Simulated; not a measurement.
Values are calculated unless marked as measured or tabulated.
Q: These are the eigenvalues of the occupied orbitals of an atom or ion with whole-number occupations (eV). Code: a radial shooting solver on a logarithmic mesh with Libxc functionals. Model: scalar-relativistic Kohn-Sham, r2SCAN, spin-polarised, spherical densities, finite nucleus; meta-GGA in the generalised Kohn-Sham scheme; Fermi nuclear charge, rms radius of each element as measured or else 0.836 A^(1/3) + 0.57 fm.

| orbital | eigenvalue |
|---|---|
| 1s | -94491.74 |
| 2s | -18069.47 |
| 2p | -15588.05 |
| 3s | -5311.722 |
| 3p | -4601.256 |
| 3d | -3901.965 |
| 4s | -2043.311 |
| 4p | -1792.307 |
| 4d | -1518.920 |
| 5s | -1002.726 |
| 5p | -902.6609 |

Which element is it, and in what charge state? The configuration may be excited. Open shells, if any, are filled with parallel spins first.

A: Z = 84, polonium, charge +30: Po30+ in [Xe]. The list shows which subshells hold electrons but not how many an open one holds; the 1s level, -3472.5 hartree, gives Z - s = 83.3 by -(Z - s)^2/2, which with screening and relativity narrows Z to a few neighbours, and the depths of the outer levels then fix element, charge and occupations together.

Run time: the calculation behind this took 0.21 s of wall time on one thread (processor not recorded).
